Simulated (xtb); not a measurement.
As11In11H28 rod of 4 cages (charge 0, multiplicity 1), GFN2-xTB run with xtb. Convergence was not reached.

```
xtb start.xyz --ohess tight --gfn 2 --chrg 0 --uhf 0 --iterations 400

# start.xyz
50

In     0.762800    -2.267200    -0.741600
As    -0.752200    -3.782200     0.773400
As    -0.752200    -0.752200    -2.256600
As     2.277800    -0.752200     0.773400
In    -2.267200    -5.297200    -0.741600
In    -2.267200    -2.267200    -3.771600
In    -2.267200    -2.267200     2.288400
In    -2.267200     0.762800    -0.741600
In     0.762800     0.762800    -3.771600
In     0.762800     0.762800     2.288400
In     3.792800     0.762800    -0.741600
As    -3.782200    -3.782200    -2.256600
As    -3.782200    -0.752200     0.773400
As    -0.752200    -0.752200     3.803400
As    -0.752200     2.277800     0.773400
As     2.277800     2.277800    -2.256600
In    -5.297200    -2.267200    -0.741600
In     0.762800     3.792800    -0.741600
As     2.277800     2.277800     3.803400
As     5.307800     2.277800     0.773400
In     3.792800     3.792800     2.288400
As     2.277800     5.307800     0.773400
H      1.784700    -3.289100    -1.763500
H      0.136900    -4.671300     1.662600
H      3.166900    -1.641300     1.662600
H     -1.245300    -6.319100    -1.763500
H     -3.289100    -6.319100     0.280300
H     -1.245300    -3.289100    -4.793500
H     -3.289100    -1.245300    -4.793500
H     -3.289100    -3.289100     3.310300
H     -3.289100     1.784700    -1.763500
H      1.784700    -0.259100    -4.793500
H     -0.259100     1.784700    -4.793500
H      4.814700    -0.259100    -1.763500
H     -4.671300    -4.671300    -3.145700
H     -4.671300     0.136900     1.662600
H     -1.641300     0.136900     4.692600
H      0.136900    -1.641300     4.692600
H     -1.641300     3.166900     1.662600
H      3.166900     3.166900    -3.145700
H     -6.319100    -1.245300    -1.763500
H     -6.319100    -3.289100     0.280300
H     -0.259100     4.814700    -1.763500
H      1.388700     3.166900     4.692600
H      3.166900     1.388700     4.692600
H      6.196900     1.388700     1.662600
H      6.196900     3.166900    -0.115700
H      4.814700     4.814700     3.310300
H      1.388700     6.196900     1.662600
H      3.166900     6.196900    -0.115700
```

The last lines of the output:

```
        57        2.0000           -1.0299858             -28.0273
        58        1.5339           -1.0148819             -27.6163 (HOMO)
        59        0.4655           -1.0126170             -27.5547 (LUMO)
        60        0.0006           -1.0060976             -27.3773
        61        0.0000           -1.0008627             -27.2349
        62                         -0.9699228             -26.3929
        63                         -0.9572220             -26.0473
       ...                                ...                  ...
       226                         18.6482535             507.4448
      -------------------------------------------------------------
                  HL-Gap            0.0022649 Eh            0.0616 eV
             Fermi-level           -1.0137503 Eh          -27.5855 eV


         :::::::::::::::::::::::::::::::::::::::::::::::::::::
         ::                     SUMMARY                     ::
         :::::::::::::::::::::::::::::::::::::::::::::::::::::
         :: total energy            -211.559767120577 Eh    ::
         :: gradient norm             53.712860387061 Eh/a0 ::
         :: HOMO-LUMO gap              0.061631254976 eV    ::
         ::.................................................::
         :: SCC energy              -211.700329901865 Eh    ::
         :: -> isotropic ES         -224.993406435463 Eh    ::
         :: -> anisotropic ES         -4.936021180065 Eh    ::
         :: -> anisotropic XC          3.408027669888 Eh    ::
         :: -> dispersion             -0.453829707398 Eh    ::
         :: repulsion energy           0.140562781288 Eh    ::
         :: add. restraining           0.000000000000 Eh    ::
         :: total charge              -0.000000000259 e     ::
         :::::::::::::::::::::::::::::::::::::::::::::::::::::

last geometry written to: xtblast.xyz

########################################################################
[ERROR] Program stopped due to fatal error
-7- Geometry optimization failed
-6- xtb_geoopt: Trying to recover from failed geometry optimization
-5- xtb_geoopt: Geometry optimization did not converge
-4- optimizer_ancopt: Could not relax/optimize structure
-3- optimizer_relax: SCF not converged, aborting...
-2- xtb_calculator_singlepoint: Electronic structure method terminated
-1- scf: Self consistent charge iterator did not converge
########################################################################
```
